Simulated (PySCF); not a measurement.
# Spin-rotation constants: `C[P](C)(C)->[Fe](<-[C-]#[O+])(<-[C-]#[O+])(<-[C-]#[O+])<-[C-]#[O+]`, C7H9FeO4P

Cartesian coordinates in Å; atom numbers follow the order of the lines, from 1:
```xyz
22

Fe    0.006   -0.002   -1.600
P    -0.001    0.002    0.581
C     0.689    1.476    1.419
C    -1.627   -0.134    1.411
C     0.926   -1.334    1.422
H     0.643    1.349    2.501
H     0.115    2.355    1.124
H     1.724    1.612    1.104
H    -2.261    0.693    1.089
H    -2.099   -1.072    1.117
H    -1.502   -0.105    2.495
H     0.525   -2.298    1.107
H     1.975   -1.278    1.129
H     0.837   -1.231    2.505
C     0.005   -0.005   -3.356
O     0.001   -0.008   -4.503
C     1.791    0.013   -1.584
O     2.941    0.019   -1.581
C    -0.900    1.536   -1.596
O    -1.483    2.527   -1.603
C    -0.870   -1.557   -1.590
O    -1.436   -2.558   -1.592
```

Computed, not measured: GIAO KT3/def2-SVP (def2-TZVP on Fe) magnetisability, rotational g tensor and spin-rotation constants, non-relativistic, gas phase in PySCF. Geometry: GFN2-xTB.

**Question.** Give the nuclear spin-rotation constants along the inertial axes (H = +C I·J) beside the isotropic shieldings.

**Answer.** Rotational constants 0.7613, 0.5077, 0.5073 GHz. A star marks the isotopologue with that one atom substituted, in its own axes.
| atom | isotope | Caa (kHz) | Cbb (kHz) | Ccc (kHz) | mean (kHz) | σ (ppm) |
| --- | --- | --- | --- | --- | --- | --- |
| P2 | 31P | 0.960 | 0.778 | 0.778 | 0.839 | 375.8 |
| H6 | 1H | 0.020 | -0.059 | -0.059 | -0.033 | 30.6 |
| H7 | 1H | -0.081 | -0.024 | -0.024 | -0.043 | 30.2 |
| H8 | 1H | -0.081 | -0.024 | -0.024 | -0.043 | 30.2 |
| H9 | 1H | -0.081 | -0.024 | -0.024 | -0.043 | 30.2 |
| H10 | 1H | -0.081 | -0.024 | -0.024 | -0.043 | 30.2 |
| H11 | 1H | 0.020 | -0.059 | -0.059 | -0.033 | 30.6 |
| H12 | 1H | -0.081 | -0.024 | -0.024 | -0.043 | 30.2 |
| H13 | 1H | -0.081 | -0.024 | -0.024 | -0.043 | 30.2 |
| H14 | 1H | 0.020 | -0.059 | -0.059 | -0.033 | 30.6 |
| Fe1 | 57Fe* | 0.602 | 0.348 | 0.347 | 0.432 | -1600.0 |
| C3 | 13C* | 0.100 | 0.069 | 0.078 | 0.082 | 169.2 |
| C15 | 13C* | 0.072 | 0.292 | 0.291 | 0.218 | -11.6 |
| O16 | 17O* | -0.080 | -0.250 | -0.250 | -0.193 | -48.6 |

Where two moments of inertia are equal or nearly so, the constants along those axes are given as their average.
For the geometry as given, no vibrational averaging.

Cost: the PySCF run behind this (22 atoms in its input) took 5.4 min (wall time) on one thread of Intel Xeon at 2.7 GHz, with a peak memory of 1.8 GiB. The host was shared with other jobs.
